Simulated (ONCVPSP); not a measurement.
# An odd input for ONCVPSP 4.0.1 (Np)

Command:

```bash
oncvpsp.x < Np.dat > Np.out
```

Input:

```
# ATOM AND REFERENCE CONFIGURATION
# atsym  z   nc   nv     iexc    psfile
  Np 93.00   14    5        4      upf
#
#   n    l    f
    1    0    2.00
    2    0    2.00
    2    1    6.00
    3    0    2.00
    3    1    6.00
    3    2   10.00
    4    0    2.00
    4    1    6.00
    4    2   10.00
    4    3   14.00
    5    0    2.00
    5    1    6.00
    5    2   10.00
    6    0    2.00
    5    3    4.00
    6    1    6.00
    6    2    1.00
    7    0    1.75
    7    1    0.25
#
# PSEUDOPOTENTIAL AND OPTIMIZATION
# lmax
    3
#
#   l,   rc,      ep,       ncon, nbas, qcut
    0    2.70    0.00    3    7    2.40
    1    3.05    0.00    4    8    4.80
    2    2.85    0.00    4    8    3.20
    3    1.95    0.00    4    9    9.80
#
# LOCAL POTENTIAL
# lloc, lpopt,  rc(5),   dvloc0
    5    5    1.50    0.00
#
# VANDERBILT-KLEINMAN-BYLANDER PROJECTORs
# l, nproj, debl
    0    3    2.20
    1    2    2.30
    2    2    3.90
    3    3    1.40
#
# MODEL CORE CHARGE
# icmod, fcfact, rcfact
    3    5.50    1.25
#
# LOG DERIVATIVE ANALYSIS
# epsh1, epsh2, depsh
   -2.00    5.00    0.02
#
# OUTPUT GRID
# rlmax, drl
    6.00    0.01
#
# TEST CONFIGURATIONS
# ncnf
    4
# nvcnf
#   n    l    f
    5
    5    3    4.00
    6    1    6.00
    6    2    1.00
    7    0    2.00
    7    1    0.00
#
    5
    5    3    4.00
    6    1    6.00
    6    2    1.00
    7    0    1.00
    7    1    0.00
#
    5
    5    3    4.00
    6    1    6.00
    6    2    1.00
    7    0    0.00
    7    1    0.00
#
    5
    5    3    3.00
    6    1    6.00
    6    2    1.00
    7    0    2.00
    7    1    0.00
#
```

This is an input that runs to its end, with one change: lloc set to 5. The unchanged file is no sound one. Note: ghosts flagged at negative energy: s at -28.3 eV; GHOST(+) flagged for p at 49.4 eV, s at 134.2 eV, s at 393.2 eV. A true bound ghost makes a file unfit for plane-wave use.

How does the run end?

The program refuses the input: "test_data: must have 0 <= lloc <= lmax or lloc == 4".

```
ONCVPSP  (Optimized Norm-Conservinng Vanderbilt PSeudopotential)
scalar-relativistic version 4.0.1

test_data: must have 0 <= lloc <= lmax or lloc == 4
ERROR: test_data found   1 ERROR; stopping
```
